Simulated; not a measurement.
Consider the substitution at a C–C bond: `CC(C)(C)c1cccnc1` + NH₃ → `CC(C)(C)N` + `c1ccncc1`.

Isolated molecules relaxed with PBE0-D4/def2-TZVP; ΔE leaves out vibrations. CBS: MP2 limit from def2 TZ/QZ plus the TZ coupled-cluster correction, frozen cores. This one scheme is used for every species. DFT in def2-TZVPP. B3LYP here is the variant with VWN-RPA as its local correlation; programs differ in this. HSE06 is defined as in plane-wave codes. One conformer a species, not always the lowest.

```json
{"level": "LDA (SPW92)", "ΔE (kJ/mol)": "27.6", "difference from CCSD(T)/CBS": "-2.7"}
{"level": "PBE-D4", "ΔE (kJ/mol)": "26.8", "difference from CCSD(T)/CBS": "-3.5"}
{"level": "revPBE-D4", "ΔE (kJ/mol)": "29.9", "difference from CCSD(T)/CBS": "-0.4"}
{"level": "BLYP-D4", "ΔE (kJ/mol)": "25.4", "difference from CCSD(T)/CBS": "-4.9"}
{"level": "r2SCAN-D4", "ΔE (kJ/mol)": "25.1", "difference from CCSD(T)/CBS": "-5.2"}
{"level": "B97M-V", "ΔE (kJ/mol)": "26.3", "difference from CCSD(T)/CBS": "-4.0"}
{"level": "PBE0-D4", "ΔE (kJ/mol)": "27.3", "difference from CCSD(T)/CBS": "-3.0"}
{"level": "B3LYP-D4", "ΔE (kJ/mol)": "24.9", "difference from CCSD(T)/CBS": "-5.4"}
{"level": "r2SCANh-D4", "ΔE (kJ/mol)": "25.4", "difference from CCSD(T)/CBS": "-4.9"}
{"level": "r2SCAN0-D4", "ΔE (kJ/mol)": "25.7", "difference from CCSD(T)/CBS": "-4.6"}
{"level": "HSE06-D4", "ΔE (kJ/mol)": "26.8", "difference from CCSD(T)/CBS": "-3.5"}
{"level": "BHLYP-D4", "ΔE (kJ/mol)": "23.2", "difference from CCSD(T)/CBS": "-7.1"}
{"level": "CAM-B3LYP-D4", "ΔE (kJ/mol)": "22.5", "difference from CCSD(T)/CBS": "-7.8"}
{"level": "ωB97X-V", "ΔE (kJ/mol)": "23.7", "difference from CCSD(T)/CBS": "-6.6"}
{"level": "ωB97M-V", "ΔE (kJ/mol)": "25.9", "difference from CCSD(T)/CBS": "-4.4"}
{"level": "B2PLYP", "ΔE (kJ/mol)": "20.0", "difference from CCSD(T)/CBS": "-10.3"}
{"level": "PBE-QIDH", "ΔE (kJ/mol)": "27.8", "difference from CCSD(T)/CBS": "-2.5"}
{"level": "PBE", "ΔE (kJ/mol)": "16.2", "difference from CCSD(T)/CBS": "-14.1"}
{"level": "BLYP", "ΔE (kJ/mol)": "6.4", "difference from CCSD(T)/CBS": "-23.9"}
{"level": "PBE0", "ΔE (kJ/mol)": "17.3", "difference from CCSD(T)/CBS": "-13.0"}
{"level": "B3LYP", "ΔE (kJ/mol)": "9.2", "difference from CCSD(T)/CBS": "-21.1"}
{"level": "r2SCANh", "ΔE (kJ/mol)": "20.7", "difference from CCSD(T)/CBS": "-9.6"}
{"level": "r2SCAN0", "ΔE (kJ/mol)": "20.7", "difference from CCSD(T)/CBS": "-9.6"}
{"level": "HSE06", "ΔE (kJ/mol)": "17.2", "difference from CCSD(T)/CBS": "-13.1"}
{"level": "BHLYP", "ΔE (kJ/mol)": "10.1", "difference from CCSD(T)/CBS": "-20.2"}
{"level": "CAM-B3LYP", "ΔE (kJ/mol)": "11.9", "difference from CCSD(T)/CBS": "-18.4"}
{"level": "LC-ωPBE", "ΔE (kJ/mol)": "18.4", "difference from CCSD(T)/CBS": "-11.9"}
{"level": "RPA@PBE/def2-TZVPP", "ΔE (kJ/mol)": "28.4", "difference from CCSD(T)/CBS": "-1.9"}
{"level": "CCSD/def2-SVP", "ΔE (kJ/mol)": "18.9", "difference from CCSD(T)/CBS": "-11.4"}
{"level": "CCSD(T)/def2-SVP", "ΔE (kJ/mol)": "23.2", "difference from CCSD(T)/CBS": "-7.1"}
{"level": "HF/def2-TZVPP", "ΔE (kJ/mol)": "0.8", "difference from CCSD(T)/CBS": "-29.5"}
{"level": "MP2/def2-TZVPP", "ΔE (kJ/mol)": "41.4", "difference from CCSD(T)/CBS": "11.1"}
{"level": "SCS-MP2/def2-TZVPP", "ΔE (kJ/mol)": "32.7", "difference from CCSD(T)/CBS": "2.4"}
{"level": "CCSD/def2-TZVPP", "ΔE (kJ/mol)": "25.7", "difference from CCSD(T)/CBS": "-4.6"}
{"level": "CCSD(T)/def2-TZVPP", "ΔE (kJ/mol)": "30.6", "difference from CCSD(T)/CBS": "0.3"}
{"level": "HF/def2-QZVPP", "ΔE (kJ/mol)": "0.8", "difference from CCSD(T)/CBS": "-29.5"}
{"level": "MP2/def2-QZVPP", "ΔE (kJ/mol)": "41.3", "difference from CCSD(T)/CBS": "11.0"}
{"level": "SCS-MP2/def2-QZVPP", "ΔE (kJ/mol)": "32.5", "difference from CCSD(T)/CBS": "2.2"}
{"level": "HF/CBS(def2)", "ΔE (kJ/mol)": "0.8", "difference from CCSD(T)/CBS": "-29.5"}
{"level": "CCSD/CBS(def2)", "ΔE (kJ/mol)": "25.5", "difference from CCSD(T)/CBS": "-4.8"}
{"level": "CCSD(T)/CBS", "ΔE (kJ/mol)": "30.3", "difference from CCSD(T)/CBS": "0"}
```

Largest T1 diagnostic among the species: 0.012.

At CCSD(T), def2-SVP lies −7.1 kJ/mol from the extrapolated value and def2-TZVPP +0.3 kJ/mol. The D4 term adds +15.7 kJ/mol with B3LYP and +10.0 kJ/mol with PBE0; it sums over pairs of atoms, weighted by their polarisabilities, and B3LYP, whose exchange is more repulsive, gets the larger term. Leaving LDA and LC-ωPBE aside and taking each functional with its dispersion term where it has one, the values spread over 9.8 kJ/mol, from B2PLYP to revPBE-D4. LDA lies +11.5 kJ/mol from PBE without D4.

CCSD(T)/CBS has its own doubt, a few kJ/mol and more with outer-core shells, so smaller differences from it don't rank the levels.

Wall times of runs on species here (4 to 23 atoms): BLYP-D4/def2-TZVPP single point (4 runs), 0.46 to 3.4 s each on 2 to 4 threads, plus one NVIDIA H100 GPU for one of the runs; PBE0-D4/def2-TZVPP single point (4 runs), 0.46 to 6.5 s each on 2 to 4 threads, plus one NVIDIA H100 GPU for one of the runs; r2SCANh-D4/def2-TZVPP single point (4 runs), 1.2 to 8.5 s each on 2 to 4 threads, plus one NVIDIA H100 GPU for one of the runs; CCSD(T)/def2-SVP single point (4 runs), 0.51 to 10 s each on 2 to 4 threads, plus one NVIDIA H100 GPU for one of the runs; wB97M-V/def2-TZVPP single point (4 runs), 1.9 to 19 s each on 2 to 4 threads, plus one NVIDIA H100 GPU for one of the runs; PBE0-D4/def2-TZVP vibrational analysis (3 runs), 7.5 s to 5.1 min each on 2 to 4 threads. They ran on AMD EPYC 7R13 or Arm Neoverse N1 (where recorded). Some hosts and some GPUs were shared, so the times are rough. The program was a development build.
